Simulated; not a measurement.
**Nudged elastic band run: BClH5OP**

input.yaml

```yaml
crystal:
  periodic: [false, false, false]
  atoms:
    - { symbol: B, position_ang: [0.165679, -1.305116, -0.38231] }
    - { symbol: Cl, position_ang: [-0.133548, -0.846053, 1.314278] }
    - { symbol: H, position_ang: [1.288547, -1.313885, -0.801527] }
    - { symbol: O, position_ang: [-0.843653, -1.644463, -1.194881] }
    - { symbol: H, position_ang: [-1.718365, -1.613332, -0.781212] }
    - { symbol: P, position_ang: [-0.416629, 3.82331, 1.449263] }
    - { symbol: H, position_ang: [-1.840659, 3.803266, 1.58314] }
    - { symbol: H, position_ang: [-0.20837, 3.856321, 2.863763] }
    - { symbol: H, position_ang: [-0.324502, 2.397754, 1.391287] }
basis:
  gaussian: { orbitals: def2-SVP }
hamiltonian:
  xc: b3lyp
neb:
  order_check: false
  images: 5
  f_tol: 0.05
  max_iterations: 60
  final_atoms:
    - { symbol: B, position_ang: [-0.17362399, 0.5800097, -0.32580596] }
    - { symbol: Cl, position_ang: [-0.39491311, -0.4009332, 3.1275433] }
    - { symbol: H, position_ang: [0.93991218, 0.10973902, -0.38423844] }
    - { symbol: O, position_ang: [-1.26077001, -0.12574449, -0.70137476] }
    - { symbol: H, position_ang: [-1.06031154, -1.02695706, -0.98664638] }
    - { symbol: P, position_ang: [-0.39038745, 2.44686819, 0.1249222] }
    - { symbol: H, position_ang: [-1.61096135, 2.38306115, 0.86103298] }
    - { symbol: H, position_ang: [0.48794553, 2.48672765, 1.24822651] }
    - { symbol: H, position_ang: [-0.56839027, 0.70503102, 2.47814154] }
  initial_path:
    images:
      - { positions_ang: [[0.165679, -1.305116, -0.38231], [-0.133548, -0.846053, 1.314278], [1.288547, -1.313885, -0.801527], [-0.843653, -1.644463, -1.194881], [-1.718365, -1.613332, -0.781212], [-0.416629, 3.82331, 1.449263], [-1.840659, 3.803266, 1.58314], [-0.20837, 3.856321, 2.863763], [-0.324502, 2.397754, 1.391287]] }
      - { positions_ang: [[0.11483909, -0.87844305, -0.23983763], [-0.08629702, -0.53207173, 1.62678109], [1.20732335, -0.88999235, -0.71686253], [-0.96450919, -1.12364761, -1.01677747], [-1.71348013, -1.38341658, -0.65638536], [-0.37633953, 3.24372505, 1.17507328], [-1.76745055, 3.36110619, 1.15571348], [-0.1693274, 3.31274931, 2.58408551], [-0.27625862, 2.04779278, 1.53001064]] }
      - { positions_ang: [[0.06399918, -0.45177011, -0.09736526], [-0.03904604, -0.21809045, 1.93928418], [1.1260997, -0.4660997, -0.63219806], [-1.08536537, -0.60283223, -0.83867395], [-1.70859526, -1.15350115, -0.53155873], [-0.33605007, 2.66414011, 0.90088356], [-1.6942421, 2.91894637, 0.72828696], [-0.13028479, 2.76917761, 2.30440801], [-0.22801524, 1.69783155, 1.66873428]] }
      - { positions_ang: [[0.01315926, -0.02509716, 0.0451071], [0.00820495, 0.09589082, 2.25178727], [1.04487604, -0.04220706, -0.54753358], [-1.20622156, -0.08201684, -0.66057042], [-1.70371039, -0.92358573, -0.40673209], [-0.2957606, 2.08455516, 0.62669384], [-1.62103366, 2.47678656, 0.30086044], [-0.09124219, 2.22560592, 2.02473052], [-0.17977186, 1.34787033, 1.80745792]] }
      - { positions_ang: [[-0.04910182, 0.17660512, -0.07853058], [-0.12616774, -0.06971718, 2.54370595], [1.00988809, 0.00844164, -0.49310187], [-1.22440437, -0.09659272, -0.67417187], [-1.48924411, -0.95804284, -0.60003686], [-0.32730289, 2.20532617, 0.45943663], [-1.61767622, 2.44554476, 0.48758462], [0.10182038, 2.3126465, 1.76589585], [-0.30931133, 1.13359056, 2.03101912]] }
      - { positions_ang: [[-0.1113629, 0.37830741, -0.20216827], [-0.26054042, -0.23532519, 2.83562462], [0.97490013, 0.05909033, -0.43867015], [-1.24258719, -0.1111686, -0.68777331], [-1.27477782, -0.99249995, -0.79334162], [-0.35884517, 2.32609718, 0.29217942], [-1.61431878, 2.41430296, 0.6743088], [0.29488296, 2.39968708, 1.50706118], [-0.4388508, 0.91931079, 2.25458033]] }
      - { positions_ang: [[-0.17362399, 0.5800097, -0.32580596], [-0.39491311, -0.4009332, 3.1275433], [0.93991218, 0.10973902, -0.38423844], [-1.26077001, -0.12574449, -0.70137476], [-1.06031154, -1.02695706, -0.98664638], [-0.39038745, 2.44686819, 0.1249222], [-1.61096135, 2.38306115, 0.86103298], [0.48794553, 2.48672765, 1.24822651], [-0.56839027, 0.70503102, 2.47814154]] }
```

Launched with:

```bash
$ dft run input.yaml --threads 2 --pin off --max-ram 3072MiB --backend cpu --events-out ev --progress --plain --runs-dir out
```

Output, in part (warnings, iteration lines, the closing report on the highest movable image, with atoms numbered from 0):

```
NEB end point (image 0): max|allowed force component| = 2.646e-2 eV/Å (the criterion of neb.relax_end_points is 1.000e-2)
NEB end point (image 6): max|allowed force component| = 1.853e-2 eV/Å (the criterion of neb.relax_end_points is 1.000e-2)
NEB iter   1: max|band force component| = 9.302e0 eV/Å  barrier→ = 6.7939 eV  barrier← = 5.8485 eV  Δτ_max = 0.2000 Å  (181 SCF iters)
NEB iter   2: max|band force component| = 4.554e0 eV/Å  barrier→ = 4.1076 eV  barrier← = 3.1621 eV  Δτ_max = 0.2000 Å  (152 SCF iters)
NEB iter   3: max|band force component| = 2.824e0 eV/Å  barrier→ = 3.3801 eV  barrier← = 2.4347 eV  Δτ_max = 0.1962 Å  (139 SCF iters)
NEB iter   4: max|band force component| = 2.220e0 eV/Å  barrier→ = 2.6683 eV  barrier← = 1.7228 eV  Δτ_max = 0.2000 Å  (146 SCF iters)
NEB iter   5: max|band force component| = 1.952e0 eV/Å  barrier→ = 2.3103 eV  barrier← = 1.3648 eV  Δτ_max = 0.2000 Å  (147 SCF iters)
NEB iter   6: max|band force component| = 1.439e0 eV/Å  barrier→ = 2.4185 eV  barrier← = 1.4730 eV  Δτ_max = 0.1958 Å  (145 SCF iters)
NEB iter   7: max|band force component| = 1.350e0 eV/Å  barrier→ = 2.3980 eV  barrier← = 1.4525 eV  Δτ_max = 0.1990 Å  (146 SCF iters)
NEB iter   8: max|band force component| = 9.112e-1 eV/Å  barrier→ = 2.2370 eV  barrier← = 1.2916 eV  Δτ_max = 0.1990 Å  (136 SCF iters)
NEB iter   9: max|band force component| = 8.219e-1 eV/Å  barrier→ = 2.0607 eV  barrier← = 1.1152 eV  Δτ_max = 0.1978 Å  (145 SCF iters)
NEB iter  10: max|band force component| = 5.530e-1 eV/Å  barrier→ = 1.9529 eV  barrier← = 1.0075 eV  Δτ_max = 0.1990 Å  (137 SCF iters)
NEB iter  11: max|band force component| = 6.133e-1 eV/Å  barrier→ = 1.9098 eV  barrier← = 0.9644 eV  Δτ_max = 0.0999 Å  (142 SCF iters)
NEB iter  12: max|band force component| = 5.625e-1 eV/Å  barrier→ = 1.9173 eV  barrier← = 0.9718 eV  Δτ_max = 0.1002 Å  (145 SCF iters)
NEB iter  13: max|band force component| = 6.029e-1 eV/Å  barrier→ = 1.9398 eV  barrier← = 0.9944 eV  Δτ_max = 0.0500 Å  (142 SCF iters)
NEB iter  14: max|band force component| = 1.329e0 eV/Å  barrier→ = 1.9337 eV  barrier← = 0.9883 eV  CI = image 4  Δτ_max = 0.1016 Å  (148 SCF iters)
NEB iter  15: max|band force component| = 1.267e0 eV/Å  barrier→ = 1.7329 eV  barrier← = 0.7874 eV  CI = image 4  Δτ_max = 0.1959 Å  (147 SCF iters)
NEB iter  16: max|band force component| = 1.405e0 eV/Å  barrier→ = 1.4927 eV  barrier← = 0.5473 eV  CI = image 4  Δτ_max = 0.0982 Å  (145 SCF iters)
NEB iter  17: max|band force component| = 1.225e0 eV/Å  barrier→ = 1.3455 eV  barrier← = 0.4001 eV  CI = image 4  Δτ_max = 0.1958 Å  (139 SCF iters)
NEB iter  18: max|band force component| = 1.370e0 eV/Å  barrier→ = 1.4036 eV  barrier← = 0.4581 eV  CI = image 4  Δτ_max = 0.1929 Å  (145 SCF iters)
NEB iter  19: max|band force component| = 1.847e0 eV/Å  barrier→ = 1.5271 eV  barrier← = 0.5817 eV  CI = image 4  Δτ_max = 0.1948 Å  (139 SCF iters)
NEB iter  20: max|band force component| = 2.801e0 eV/Å  barrier→ = 1.7103 eV  barrier← = 0.7649 eV  CI = image 3  Δτ_max = 0.2000 Å  (145 SCF iters)
NEB iter  21: max|band force component| = 9.813e-1 eV/Å  barrier→ = 2.1027 eV  barrier← = 1.1572 eV  CI = image 3  Δτ_max = 0.2000 Å  (149 SCF iters)
NEB iter  22: max|band force component| = 1.103e0 eV/Å  barrier→ = 2.3276 eV  barrier← = 1.3821 eV  CI = image 3  Δτ_max = 0.1003 Å  (139 SCF iters)
NEB iter  23: max|band force component| = 4.453e-1 eV/Å  barrier→ = 2.2256 eV  barrier← = 1.2801 eV  CI = image 3  Δτ_max = 0.1866 Å  (136 SCF iters)
NEB iter  24: max|band force component| = 4.613e-1 eV/Å  barrier→ = 2.1210 eV  barrier← = 1.1756 eV  CI = image 3  Δτ_max = 0.0942 Å  (144 SCF iters)
NEB iter  25: max|band force component| = 3.124e-1 eV/Å  barrier→ = 2.0809 eV  barrier← = 1.1355 eV  CI = image 3  Δτ_max = 0.0936 Å  (136 SCF iters)
NEB iter  26: max|band force component| = 2.107e-1 eV/Å  barrier→ = 2.0567 eV  barrier← = 1.1112 eV  CI = image 3  Δτ_max = 0.1886 Å  (137 SCF iters)
NEB iter  27: max|band force component| = 1.862e-1 eV/Å  barrier→ = 2.0426 eV  barrier← = 1.0971 eV  CI = image 3  Δτ_max = 0.0994 Å  (135 SCF iters)
NEB iter  28: max|band force component| = 1.621e-1 eV/Å  barrier→ = 2.0378 eV  barrier← = 1.0923 eV  CI = image 3  Δτ_max = 0.0616 Å  (141 SCF iters)
NEB iter  29: max|band force component| = 1.226e-1 eV/Å  barrier→ = 2.0359 eV  barrier← = 1.0904 eV  CI = image 3  Δτ_max = 0.0882 Å  (150 SCF iters)
NEB iter  30: max|band force component| = 9.038e-2 eV/Å  barrier→ = 2.0351 eV  barrier← = 1.0896 eV  CI = image 3  Δτ_max = 0.0229 Å  (150 SCF iters)
NEB iter  31: max|band force component| = 6.373e-2 eV/Å  barrier→ = 2.0349 eV  barrier← = 1.0894 eV  CI = image 3  Δτ_max = 0.0230 Å  (135 SCF iters)
NEB iter  32: max|band force component| = 3.268e-2 eV/Å  barrier→ = 2.0348 eV  barrier← = 1.0893 eV  CI = image 3  Δτ_max = 0.0000 Å  (261 SCF iters)
Total energy: -24608.47309578 eV, -904.3447060478 hartree
Atom 0 at    -0.016304     0.241773     0.091151 Å, force     0.001034    -0.001134    -0.006865 eV/Å
Atom 1 at    -0.157562    -0.609837     2.153147 Å, force    -0.002003    -0.006966     0.007219 eV/Å
Atom 2 at     1.161067     0.243166    -0.128286 Å, force     0.002467     0.002259     0.000190 eV/Å
Atom 3 at    -0.879613    -0.417172    -0.723081 Å, force    -0.000791    -0.001789    -0.003998 eV/Å
Atom 4 at    -1.811871    -0.407941    -0.478144 Å, force    -0.001782    -0.000544    -0.000500 eV/Å
Atom 5 at    -0.503294     2.275133     0.429657 Å, force    -0.004770    -0.001728    -0.005740 eV/Å
Atom 6 at    -1.732512     2.319132     1.156557 Å, force    -0.000098     0.001777     0.001253 eV/Å
Atom 7 at     0.319017     2.696094     1.513286 Å, force     0.002898     0.002189     0.003546 eV/Å
Atom 8 at    -0.410428     0.817454     1.427514 Å, force     0.003044     0.005936     0.004895 eV/Å
Dipole moment:    -0.369581     0.419723     0.022368 e Å
```

The forces met the threshold. The profile has 2 maxima (images 3, 5) with wells between them (image 4): this band takes more than one step, which may be the mechanism or a detour left from its start path. Neighbouring images differ by up to 1.9 eV, so the band resolves the path poorly. A vibrational analysis at the climbing image gives one clearly imaginary mode, 817i cm⁻¹: a first-order saddle point. The orbitals stay closed-shell, which can raise the energy where a bond breaks towards radicals; this wasn't checked here.

Final band (atoms are numbered from 1 in the order of the input):

```json
{"image": "0", "path coordinate (Å)": "0.00", "energy (eV)": "0.00", "B1–Cl2 (Å)": "1.78", "P6–H9 (Å)": "1.43", "B1–P6 (Å)": "5.48"}
{"image": "1", "path coordinate (Å)": "1.75", "energy (eV)": "0.01", "B1–Cl2 (Å)": "1.78", "P6–H9 (Å)": "1.43", "B1–P6 (Å)": "4.46"}
{"image": "2", "path coordinate (Å)": "3.50", "energy (eV)": "0.13", "B1–Cl2 (Å)": "1.79", "P6–H9 (Å)": "1.43", "B1–P6 (Å)": "3.35"}
{"image": "3", "path coordinate (Å)": "5.24", "energy (eV)": "2.03", "B1–Cl2 (Å)": "2.24", "P6–H9 (Å)": "1.77", "B1–P6 (Å)": "2.12"}
{"image": "4", "path coordinate (Å)": "6.26", "energy (eV)": "1.11", "B1–Cl2 (Å)": "3.10", "P6–H9 (Å)": "2.51", "B1–P6 (Å)": "1.95"}
{"image": "5", "path coordinate (Å)": "7.28", "energy (eV)": "1.27", "B1–Cl2 (Å)": "3.07", "P6–H9 (Å)": "2.62", "B1–P6 (Å)": "1.94"}
{"image": "6", "path coordinate (Å)": "8.30", "energy (eV)": "0.95", "B1–Cl2 (Å)": "3.60", "P6–H9 (Å)": "2.93", "B1–P6 (Å)": "1.93"}
```

Run time: 3.8 min on 2 threads of Intel(R) Xeon(R) Platinum 8488C (Sapphire Rapids) (shared host), peak memory 0.2 GiB.
